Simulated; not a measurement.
Mulliken charges of C2H4BFO, SMILES `OC1CB1F` from ωB97M-V/def2-TZVPP (PBE0-D4/def2-TZVP geometry).

```tsv
atom	x (Å)	y (Å)	z (Å)	charge (e)
O1	-0.379	1.507	0.634	-0.311
C2	0.314	0.542	-0.112	-0.059
C3	0.334	-0.916	0.475	-0.268
B4	-0.375	-0.619	-0.823	0.352
F5	-1.230	-1.021	-1.729	-0.239
H6	-0.886	2.052	0.027	0.186
H7	1.314	0.852	-0.421	0.100
H8	-0.320	-1.083	1.332	0.120
H9	1.315	-1.360	0.600	0.118
```

By hand: the dipole of these point charges (1 e Å = 4.8032 D).

Σ q r = (0.255, -0.053, -0.001) e Å, of length 0.260 e Å = 1.25 D.

How does the dipole of the full density compare? (Estimate.)

Computed: (0.090, 0.035, -0.152) e Å, 0.86 D; the point charges give 1.45 times that, at 63° from its direction.

Point charges leave out the atoms' own dipoles, such as those of lone pairs, and Mulliken's split depends on the basis, so the two needn't agree.

Wall times of runs on this molecule (9 atoms): PBE0-D4/def2-TZVPP single point, 3.4 s; PBE0-D4/def2-TZVP vibrational analysis, 2.4 min. They ran on 2 threads of Arm Neoverse V1. The hosts were shared, and the program was a development build.
